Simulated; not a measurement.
Values are calculated unless marked as measured or tabulated.
Dispersion coefficients C6 (hartree bohr^6) between ground-configuration atoms and ions, from the Casimir-Polder integral (3/pi) of alpha_A(iw) alpha_B(iw). Code: a radial shooting solver on a logarithmic mesh with Libxc functionals. Model: scalar-relativistic Kohn-Sham, LDA (Slater exchange, VWN5 correlation), spin-polarised, spherical densities, finite nucleus; open shells are filled with parallel spins first (spin-orbit coupling, left out, can overturn this in heavy ions); Fermi nuclear charge, rms radius of each element as measured or else 0.836 A^(1/3) + 0.57 fm. Response by self-consistent Sternheimer equations with the Hartree and adiabatic LDA kernel, the relativistic mass of each level held fixed and spin-orbit coupling left out. For heavy and open-shell atoms this level of theory can miss by tens of per cent.

\begin{tabular}{lrrrrrrrrr}
C6 & He & O3+ & Sn & Pr+ & Md2+ & Tl3+ & S & Sb & Er2+ \\ \hline
He & 1.864 &  &  &  &  &  &  &  &  \\
O3+ & 1.514 & 1.239 &  &  &  &  &  &  &  \\
Sn & 30.00 & 24.20 & 640.9 &  &  &  &  &  &  \\
Pr+ & 30.94 & 25.00 & 711.4 & 827.6 &  &  &  &  &  \\
Md2+ & 10.89 & 8.983 & 168.7 & 174.7 & 65.99 &  &  &  &  \\
Tl3+ & 7.426 & 6.147 & 109.2 & 112.0 & 45.51 & 31.64 &  &  &  \\
S & 15.63 & 12.57 & 298.3 & 317.2 & 87.95 & 58.01 & 146.6 &  &  \\
Sb & 28.12 & 22.67 & 573.7 & 624.9 & 158.4 & 103.4 & 272.9 & 518.3 &  \\
Er2+ & 8.649 & 7.117 & 138.0 & 144.5 & 52.08 & 35.77 & 71.04 & 128.8 & 41.24 \\
\end{tabular}

Static polarisabilities (bohr^3): He ([He]) 1.657, O3+ ([He] 2s2 2p1) 1.338, Sn ([Kr] 4d10 5s2 5p2) 59.33, Pr+ ([Xe] 4f3 6s1) 90.96, Md2+ ([Rn] 5f13) 9.224, Tl3+ ([Xe] 4f14 5d10) 5.377, S ([Ne] 3s2 3p4) 21.25, Sb ([Kr] 4d10 5s2 5p3) 47.25, Er2+ ([Xe] 4f12) 8.369. The combination rule 2 Ca Cb / ((alpha_b/alpha_a) Ca + (alpha_a/alpha_b) Cb) gives 155.7 for Sb-Md2+, against 158.4 from the integral.

Time and hardware: 9 timed runs behind this took 0.59 to 7.6 s of wall time each (median 3.5 s), on one thread (processor not recorded).
